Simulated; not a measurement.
Computed with an electronic-structure code on PBE0-D4/def2-TZVP structures; ΔE is electronic, products minus reactants. CBS: MP2 limit from def2 TZ/QZ plus the TZ coupled-cluster correction, frozen cores. Functionals use def2-TZVPP. B3LYP here is the variant with VWN-RPA as its local correlation; programs differ in this. For Ga outer-core shells are correlated without core-valence functions, which leaves a few kJ/mol of doubt a bond. Scalar relativity is left out up to krypton. Each species was taken in one conformer, which may not be the lowest. Close contacts that the SMILES don't draw, and that count in the energies: Ga···S 2.69 Å in `C=C(S)[CH2][GaH2]`.

`C[CH](F)[GaH2]` + `C=C(S)CF` → `C=C(S)[CH2][GaH2]` + `CC(F)F`  (formal exchange of groups at a Ga–C bond)

```tsv
level	ΔE (kJ/mol)	difference from CCSD(T)/CBS
PBE-D4	-94.2	-0.4
r2SCAN-D4	-99.8	-6.0
PBE0-D4	-97.8	-4.0
B3LYP-D4	-85.9	7.9
ωB97M-V	-91.7	2.1
B2PLYP	-87.5	6.3
PBE	-89.5	4.3
r2SCAN	-98.8	-5.0
PBE0	-93.7	0.1
MP2/def2-TZVPP	-104.7	-10.9
CCSD/def2-TZVPP	-91.7	2.1
CCSD(T)/def2-TZVPP	-95.9	-2.1
HF/def2-QZVPP	-75.8	18.0
SCS-MP2/def2-QZVPP	-93.1	0.7
MP2/CBS(def2)	-102.6	-8.8
CCSD/CBS(def2)	-89.6	4.2
CCSD(T)/CBS	-93.8	0
```

Largest T1 diagnostic among the species: 0.013.

In def2-TZVPP, CCSD(T) changes the Hartree–Fock value by −18.8 kJ/mol (the triples alone add −4.2 kJ/mol) and MP2 changes it by −27.6 kJ/mol. From PBE to PBE0 (25 % exact exchange), in def2-TZVPP and without D4, ΔE moves by −4.2 kJ/mol.

CCSD(T)/CBS has its own doubt, a few kJ/mol and more with outer-core shells, so smaller differences from it don't rank the levels.

Wall-clock times of runs on species here (8 to 12 atoms): PBE-D4/def2-TZVPP single point (4 runs), 2 to 6.5 s each; r2SCAN-D4/def2-TZVPP single point (4 runs), 4.1 to 13 s each; MP2/def2-QZVPP single point (4 runs), 17 to 75 s each; CCSD(T)/def2-TZVPP single point (4 runs), 63 s to 10 min each. They ran on 2 to 4 threads of Arm Neoverse N1 or Arm Neoverse V1 (where recorded). Some hosts were shared, so the times are rough. The program was a development build.
